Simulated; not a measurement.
The numbers below are computed, except where a source is named.
Dispersion coefficients C6 (hartree bohr^6) between ground-configuration atoms and ions, from the Casimir-Polder integral (3/pi) of alpha_A(iw) alpha_B(iw). Level of theory: scalar-relativistic Kohn-Sham, PBE, spin-polarised, spherical densities, finite nucleus; open shells are filled with parallel spins first (spin-orbit coupling, left out, can overturn this in heavy ions); Fermi nuclear charge, rms radius of each element as measured or else 0.836 A^(1/3) + 0.57 fm (a radial shooting solver on a logarithmic mesh with Libxc functionals). Response by self-consistent Sternheimer equations with the Hartree and adiabatic LDA kernel, the relativistic mass of each level held fixed and spin-orbit coupling left out. For heavy and open-shell atoms this level of theory can miss by tens of per cent.

| C6 | N | Se2+ | Fe2+ | Be+ | Ti | Ba+ | Mo2+ | Db |
|---|---|---|---|---|---|---|---|---|
| N | 28.18 |  |  |  |  |  |  |  |
| Se2+ | 34.66 | 42.97 |  |  |  |  |  |  |
| Fe2+ | 17.57 | 22.12 | 11.99 |  |  |  |  |  |
| Be+ | 33.23 | 39.07 | 18.34 | 53.49 |  |  |  |  |
| Ti | 151.7 | 178.4 | 84.30 | 245.5 | 1129 |  |  |  |
| Ba+ | 157.5 | 185.8 | 89.14 | 255.5 | 1182 | 1254 |  |  |
| Mo2+ | 39.23 | 48.79 | 25.56 | 43.68 | 200.1 | 209.6 | 55.80 |  |
| Db | 159.7 | 191.8 | 93.79 | 227.3 | 1042 | 1086 | 216.0 | 1013 |

Static polarisabilities (bohr^3): N ([He] 2s2 2p3) 8.279, Se2+ ([Ar] 3d10 4s2 4p2) 9.178, Fe2+ ([Ar] 3d6) 4.128, Be+ ([He] 2s1) 20.47, Ti ([Ar] 3d2 4s2) 99.01, Ba+ ([Xe] 6s1) 118.4, Mo2+ ([Kr] 4d4) 10.47, Db ([Rn] 5f14 6d3 7s2) 78.93. The combination rule 2 Ca Cb / ((alpha_b/alpha_a) Ca + (alpha_a/alpha_b) Cb) gives 178.6 for Db-Se2+, against 191.8 from the integral.

Timing: 8 timed runs behind this took 0.28 to 4.5 s of wall time each (median 1.5 s), on one thread (processor not recorded).
